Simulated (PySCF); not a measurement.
H5Si, charge -1. Atoms are numbered in the order given.

```xyz
6

Si     0.0000     0.0000     0.0000
H      0.0000     0.0000     1.6219
H      0.0000     0.0000    -1.6219
H      1.5325     0.0000     0.0000
H     -0.7663     1.3272     0.0000
H     -0.7663    -1.3272     0.0000
```
Charge -1, spin multiplicity 1.

Geometry optimised at PBE0-D3(BJ)/def2-TZVPD.

All values below come from PBE/def2-TZVPD run with PySCF.

Atomic charges (e):

```json
[
 {"atom": "Si1", "IAO": "0.26", "meta-Löwdin": "…"},
 {"atom": "H2", "IAO": "-0.34", "meta-Löwdin": "…"},
 {"atom": "H3", "IAO": "-0.34", "meta-Löwdin": "…"},
 {"atom": "H4", "IAO": "-0.19", "meta-Löwdin": "…"},
 {"atom": "H5", "IAO": "-0.19", "meta-Löwdin": "…"},
 {"atom": "H6", "IAO": "-0.19", "meta-Löwdin": "…"}
]
```

### Question
Fill in the missing entries. (Estimate from the structure and the level; the computed values follow.)

### Answer

- Si1, meta-Löwdin: 0.10
- H2, meta-Löwdin: -0.30
- H3, meta-Löwdin: -0.30
- H4, meta-Löwdin: -0.16
- H5, meta-Löwdin: -0.16
- H6, meta-Löwdin: -0.16
